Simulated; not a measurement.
Values are calculated unless marked as measured or tabulated.
Og, configuration [Rn] 5f14 6d10 7s1 7p6 6f1 (a chosen configuration; the ground configuration is not known). Code: a radial shooting solver on a logarithmic mesh with Libxc functionals. Model: scalar-relativistic Kohn-Sham, SCAN, spin-polarised, spherical densities, finite nucleus; open shells are filled with parallel spins first (spin-orbit coupling, left out, can overturn this in heavy ions); meta-GGA in the generalised Kohn-Sham scheme; Fermi nuclear charge, rms radius 6.14 fm (estimated from 0.836 A^(1/3) + 0.57 fm).

X-ray form factor f0, the Fourier transform of the density (f0(0) = 118):

sin(theta)/lambda (1/angstrom),f0 (electrons)
0.05,115.426
0.1,111.423
0.15,106.056
0.2,100.415
0.25,95.023
0.3,90.009
0.4,80.974
0.5,73.082
0.6,66.293
0.8,55.584
1,47.614
1.25,40.188
1.5,34.736
2,26.967

Time and hardware: the calculation behind this took 0.66 s (wall time) on one thread of Arm Neoverse N1. The host was shared with other jobs.
